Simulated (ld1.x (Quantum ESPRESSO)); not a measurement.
Pseudopotential generation for actinium (Ac): PAW, PBE, fully relativistic.

ld1.x (Quantum ESPRESSO) 7.5 was run on this input:

```
&input
   title='Ac', zed=89., rel=2, dft='PBE', iswitch=3,
   config='[Rn] 5f0 6d1 7s0.5 7p0', rel_dist='average',
   nld=7, rlderiv=3.95, eminld=-4.0, emaxld=5.0, deld=0.02
 /
 &inputp
   pseudotype=3, lpaw=.true., tm=.true., lloc=-2, rcloc=2.85,
   nlcc=.false.,
   which_augfun='PSQ', rmatch_augfun_nc=.true.,
   file_pseudopw='Ac.UPF', file_wfcaegen='ae.wfc', file_wfcncgen='nc.wfc', file_beta='beta', file_chi='chi', file_wfcusgen='us.wfc'
 /
8
7S  1  0   0.50   0.00  3.05  3.60  0.0
7S  1  0   0.00   1.30  3.05  3.60  0.0
6P  2  1   6.00   0.00  2.75  3.65  0.0
7P  3  1   0.00   0.00  2.75  3.65  0.0
6D  3  2   1.00   0.00  3.10  3.65  0.0
6D  3  2   0.00   1.20  3.10  3.65  0.0
5F  4  3   0.00   0.00  1.40  1.95  0.0
5F  4  3   0.00   1.65  1.40  1.95  0.0
 &test
   configts(1)='5f0 6p6 6d1 7s0.5 7p0'
 /
```

Command:

```bash
ld1.x < Ac.in > Ac.out
```

Resulting log (shortened: banner, matrices, multipoles, cross overlaps and the repeated all-electron block are left out):

```
[... start of the log left out ...]
     Speed at rcutus      0.365 a.u.,  v/c =  0.002663,  (v/c)^2 =  0.00000709

     Wfc 6D LC norm =  0.99993279 SC norm =  0.00006716 missing  0.00000005
     Speed at rcutus      0.345 a.u.,  v/c =  0.002519,  (v/c)^2 =  0.00000635

     Wfc 6D LC norm =  0.99993771 SC norm =  0.00006042 missing  0.00000187
     Speed at rcutus      0.369 a.u.,  v/c =  0.002695,  (v/c)^2 =  0.00000726

     Wfc 5F LC norm =  0.99980742 SC norm =  0.00019258 missing  0.00000000
     Speed at rcutus      1.120 a.u.,  v/c =  0.008177,  (v/c)^2 =  0.00006686

     Wfc 5F LC norm =  0.99981803 SC norm =  0.00018142 missing  0.00000055
     Speed at rcutus      1.131 a.u.,  v/c =  0.008257,  (v/c)^2 =  0.00006818
      Wfc-us  7S rcutus= 3.620  Estimated cut-off energy=     9.47 Ry
      Wfc-us  7S rcutus= 3.620  Estimated cut-off energy=     7.14 Ry
      Wfc-us  6P rcutus= 3.620  Estimated cut-off energy=     6.91 Ry
      Wfc-us  6P rcutus= 3.620  Estimated cut-off energy=     6.75 Ry
      Wfc-us  7P rcutus= 3.620  Estimated cut-off energy=     5.42 Ry
      Wfc-us  7P rcutus= 3.620  Estimated cut-off energy=    12.69 Ry
      Wfc-us  6D rcutus= 3.620  Estimated cut-off energy=     8.91 Ry
      Wfc-us  6D rcutus= 3.620  Estimated cut-off energy=     8.87 Ry
      Wfc-us  6D rcutus= 3.620  Estimated cut-off energy=     8.10 Ry
      Wfc-us  6D rcutus= 3.620  Estimated cut-off energy=     7.93 Ry
      Wfc-us  5F rcutus= 1.937  Estimated cut-off energy=    41.62 Ry
      Wfc-us  5F rcutus= 1.937  Estimated cut-off energy=    41.55 Ry
      Wfc-us  5F rcutus= 1.937  Estimated cut-off energy=    68.52 Ry
      Wfc-us  5F rcutus= 1.937  Estimated cut-off energy=    67.65 Ry

     Required augmentation: PSQ   radius:    3.650000

 %%%%%%%%%%%%%%%%%%%%%%%%%%%%%%%%%%%%%%%%%%%%%%%%%%%%%%%%%%%%%%%%%%%%%%%%%%%%%%
     Error in routine find_q (1):
     too many iterations
 %%%%%%%%%%%%%%%%%%%%%%%%%%%%%%%%%%%%%%%%%%%%%%%%%%%%%%%%%%%%%%%%%%%%%%%%%%%%%%

     stopping ...
```

The run stopped because no Bessel wave vectors were found for the pseudised augmentation function at its matching radius.

The run took about 0.3 s on one core of a shared server CPU.
